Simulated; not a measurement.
Consider the redistribution: `[CH2]1[CH2][GeH2]1` + `O[SiH2][Si](O)(F)F` → `[F][GeH]1[CH2][CH2]1` + `O[SiH2][SiH](O)F`.

Computed with an electronic-structure code on PBE0-D4/def2-TZVP structures; ΔE is electronic, products minus reactants. CCSD(T)/CBS adds triple-zeta CCSD(T) − MP2 to the extrapolated MP2 energy (def2 sets, frozen cores). Functionals use def2-TZVPP. For Ge outer-core shells are correlated without core-valence functions, which leaves a few kJ/mol of doubt a bond. Scalar relativity is left out up to krypton. One conformer a species, not always the lowest.

```json
{"level": "PBE-D4", "ΔE (kJ/mol)": "115.1", "difference from CCSD(T)/CBS": "-11.3"}
{"level": "PBE0-D4", "ΔE (kJ/mol)": "120.7", "difference from CCSD(T)/CBS": "-5.7"}
{"level": "ωB97X-V", "ΔE (kJ/mol)": "115.7", "difference from CCSD(T)/CBS": "-10.7"}
{"level": "ωB97M-V", "ΔE (kJ/mol)": "121.0", "difference from CCSD(T)/CBS": "-5.4"}
{"level": "B2PLYP", "ΔE (kJ/mol)": "121.2", "difference from CCSD(T)/CBS": "-5.2"}
{"level": "PBE", "ΔE (kJ/mol)": "114.4", "difference from CCSD(T)/CBS": "-12.0"}
{"level": "r2SCAN", "ΔE (kJ/mol)": "122.8", "difference from CCSD(T)/CBS": "-3.6"}
{"level": "PBE0", "ΔE (kJ/mol)": "120.1", "difference from CCSD(T)/CBS": "-6.3"}
{"level": "MP2/def2-TZVPP", "ΔE (kJ/mol)": "125.5", "difference from CCSD(T)/CBS": "-0.9"}
{"level": "CCSD/def2-TZVPP", "ΔE (kJ/mol)": "124.0", "difference from CCSD(T)/CBS": "-2.4"}
{"level": "CCSD(T)/def2-TZVPP", "ΔE (kJ/mol)": "123.0", "difference from CCSD(T)/CBS": "-3.4"}
{"level": "MP2/def2-QZVPP", "ΔE (kJ/mol)": "127.6", "difference from CCSD(T)/CBS": "1.2"}
{"level": "SCS-MP2/def2-QZVPP", "ΔE (kJ/mol)": "122.5", "difference from CCSD(T)/CBS": "-3.9"}
{"level": "HF/CBS(def2)", "ΔE (kJ/mol)": "122.8", "difference from CCSD(T)/CBS": "-3.6"}
{"level": "MP2/CBS(def2)", "ΔE (kJ/mol)": "128.9", "difference from CCSD(T)/CBS": "2.5"}
{"level": "CCSD/CBS(def2)", "ΔE (kJ/mol)": "127.3", "difference from CCSD(T)/CBS": "0.9"}
{"level": "CCSD(T)/CBS", "ΔE (kJ/mol)": "126.4", "difference from CCSD(T)/CBS": "0"}
```

Largest T1 diagnostic among the species: 0.012.

From PBE to PBE0 (25 % exact exchange), in def2-TZVPP and without D4, ΔE moves by +5.6 kJ/mol.

CCSD(T)/CBS has its own doubt, a few kJ/mol and more with outer-core shells, so smaller differences from it don't rank the levels.

Wall times of runs on species here (9 to 10 atoms): PBE-D4/def2-TZVPP single point (4 runs), 1.3 to 3 s each; wB97X-V/def2-TZVPP single point (4 runs), 3.7 to 8.5 s each; B97M-V/def2-TZVPP single point (2 runs), 4.2 to 12 s each; MP2/def2-QZVPP single point (4 runs), 14 to 24 s each; PBE0-D4/def2-TZVP relaxation (4 runs), 11 to 61 s each; PBE0-D4/def2-TZVP vibrational analysis (2 runs), 84 s to 2.1 min each. They ran on 2 to 4 threads of various Arm Neoverse and Intel Xeon processors (where recorded). Some hosts were shared, and the program was a development build.
